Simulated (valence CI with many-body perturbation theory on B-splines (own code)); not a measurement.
**Level structure of Db42+**

Computed by relativistic CI+MBPT: three valence electrons over a frozen Dirac-Fock core [Kr] 4d10 4f14, radial functions for each j: 11 s, 11 p, 9 d, 7 f, 5 g, 2 h, 1 i, with the one-electron correlation potential Σ1, the two-electron term Σ2, the three-electron term Σ3, Breit, model QED; selected CI, second order for the rest (own B-spline code, finite nucleus).

No measured spectrum was set against this ion. As an estimate, large intervals hold to a few tenths of a per cent, small ones and those within an open d or f shell to about a per cent. The list stops below the first excitations out of the core. The start configuration was taken from a lighter ion of the sequence.

Levels 1 to 7 of 7, with energies above the lowest level, (5s^2 5p1/2) J=1/2. "Leading %" is the weight of the configuration and term that name the level; weights of strongly mixed levels are sums over their largest components and can fall short. In the jj column 3d3/2^4 stands for four electrons in 3d with j = 3/2.

| No. | Configuration | Term | J | E (cm⁻¹) | Leading % | Second component | g | Leading jj |
| --- | --- | --- | --- | --- | --- | --- | --- | --- |
| 1 | 5s²5p | ²P° | 1/2 | 0 | 100 |  | 0.660 | 5s^2 5p1/2 (100 %) |
| 2 | 5s5p² | ⁴P | 1/2 | 778550 | 50 | 32 % 5s5p² ²S | 2.081 | 5s 5p1/2^2 (100 %) |
| 3 | 5s²5p | ²P° | 3/2 | 1422300 | 100 |  | 1.330 | 5s^2 5p3/2 (100 %) |
| 4 | 5s5p² | ⁴P | 3/2 | 2112000 | 88 | 9 % 5s5p² ²D | 1.633 | 5s 5p1/2 5p3/2 (100 %) |
| 5 | 5s5p² | ²D | 5/2 | 2167900 | 63 | 36 % 5s5p² ⁴P | 1.341 | 5s 5p1/2 5p3/2 (99 %) |
| 6 | 5s5p² | ²D | 3/2 | 2236600 | 59 | 37 % 5s5p² ²P | 1.017 | 5s 5p1/2 5p3/2 (98 %) |
| 7 | 5s5p² | ²P | 1/2 | 2242000 | 69 | 31 % 5s5p² ⁴P | 1.288 | 5s 5p1/2 5p3/2 (99 %) |

The ionisation energy to 5s² ¹S0 of the next ion comes out as 1783.9 eV. All 7 levels together are meant to be complete up to 2535200 cm⁻¹.

Run time: the calculation behind this needed 79 s of wall time on one thread of Intel Xeon Platinum 8488C (Sapphire Rapids). The host was shared, so the time is rough.
